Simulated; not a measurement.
Correlation energies from several functionals, in hartree. Species: Zn [Ar] 3d10 4s2; Hs2+ [Rn] 5f14 6d5 7s1; At2+ [Hg] 6p3; Mg [Ne] 3s2. All-electron calculation, non-relativistic Kohn-Sham, r2SCAN, spin-polarised, spherical densities, point nucleus; meta-GGA in the generalised Kohn-Sham scheme. Program: a radial shooting solver on a logarithmic mesh with Libxc functionals. Every spin shell is full or empty, so the densities are truly spherical. Functionals are evaluated on that one density, not self-consistently.

| functional | Zn | Hs2+ | At2+ | Mg |
|---|---|---|---|---|
| PW92 | -2.6541 | -11.559 | -8.7633 | -0.88776 |
| VWN5 | -2.6665 | -11.605 | -8.7991 | -0.89188 |
| PZ | -2.6500 | -11.569 | -8.7698 | -0.88516 |
| Wigner | -1.5849 | -5.6348 | -4.4380 | -0.60467 |
| Chachiyo | -2.6131 | -11.443 | -8.6689 | -0.87063 |
| PBE | -1.4030 | -6.9944 | -5.1665 | -0.41023 |
| PW91 | -1.5231 | -7.4784 | -5.5439 | -0.44964 |
| AM05 | -2.4430 | -10.971 | -8.2698 | -0.79849 |
| TPSS | -1.4074 | -6.9838 | -5.1622 | -0.41466 |
| revTPSS | -1.4316 | -7.0290 | -5.2040 | -0.42793 |
| r2SCAN | -1.4334 | -7.0433 | -5.2075 | -0.41317 |

Cost: 4 timed runs behind this needed 0.2 to 0.49 s of wall time each, on one thread (processor not recorded).
